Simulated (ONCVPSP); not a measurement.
# palladium (Pd): ONCV pseudisation with LDA (Perdew-Zunger), scalar-relativistic reference atom.

ONCVPSP 4.0.1 was run on this input:

```
# ATOM AND REFERENCE CONFIGURATION
# atsym  z   nc   nv     iexc    psfile
  Pd 46.00    8    1        3      upf
#
#   n    l    f
    1    0    2.00
    2    0    2.00
    2    1    6.00
    3    0    2.00
    3    1    6.00
    3    2   10.00
    4    0    2.00
    4    1    6.00
    4    2    9.50
#
# PSEUDOPOTENTIAL AND OPTIMIZATION
# lmax
    2
#
#   l,   rc,      ep,       ncon, nbas, qcut
    0    1.80    0.15    4    9    3.70
    1    1.95    0.02    4    8    3.50
    2    2.10    0.00    5    9    8.70
#
# LOCAL POTENTIAL
# lloc, lpopt,  rc(5),   dvloc0
    4    5    1.65    1.00
#
# VANDERBILT-KLEINMAN-BYLANDER PROJECTORs
# l, nproj, debl
    0    2    2.90
    1    3    2.40
    2    1    1.90
#
# MODEL CORE CHARGE
# icmod, fcfact, rcfact
    3    2.00    1.70
#
# LOG DERIVATIVE ANALYSIS
# epsh1, epsh2, depsh
   -2.00    5.00    0.02
#
# OUTPUT GRID
# rlmax, drl
    6.00    0.01
#
# TEST CONFIGURATIONS
# ncnf
    4
# nvcnf
#   n    l    f
    1
    4    2   10.00
#
    1
    4    2    9.00
#
    1
    4    2    8.00
#
    2
    4    2    8.00
    5    0    1.00
#
```

Command:

```bash
oncvpsp.x < Pd.dat > Pd.out
```

Output (shortened: citation, most of the input echo, consistency checks and plot data are left out):

```
ONCVPSP  (Optimized Norm-Conservinng Vanderbilt PSeudopotential)
scalar-relativistic version 4.0.1

#   n    l    f        energy (Ha)
    1    0    2.00    -8.8716853E+02
    2    0    2.00    -1.2972726E+02
    2    1    6.00    -1.1640625E+02
    3    0    2.00    -2.3530552E+01
    3    1    6.00    -1.9151900E+01
    3    2   10.00    -1.2174507E+01
    4    0    2.00    -3.3350708E+00
    4    1    6.00    -2.0817343E+00
    4    2    9.50    -3.4119432E-01

Reference configufation results
  iterations    28
  all-electron total energy (Ha)   -5.04100723D+03

Begin loop to  construct optimized pseudo wave functions
and semi-local pseudopoentials for all angular momenta

WARNING wellstate: moderately localized bound state found for n= 5 l=  0
WARNING scattering state with energy  0.05000000
WARNING will be used for the first projector

   Wellstate for l =  0  n =  6
     eigenvalue =   0.0500
     asymptotic potential =   0.5500
     half-point radius = 11.4510

   Wellstate for l =  0  n =  7
     eigenvalue =   2.9500
     asymptotic potential =   3.4500
     half-point radius =  3.5227

Calculating optimized projector #   1

 for l=   0

    Fraction of norm inside rc  0.036299
    Optimizing pswf for qcut=   3.70 a_B^-1,  ecut=   6.84 Ha

optimize: ERROR ps0norm > uunorm, code will stop
```

The run stopped because the continuity conditions at rc already need more norm inside rc than the all-electron wave has, so norm conservation cannot be met.

The run took about 0.5 s on one core of a shared server CPU.
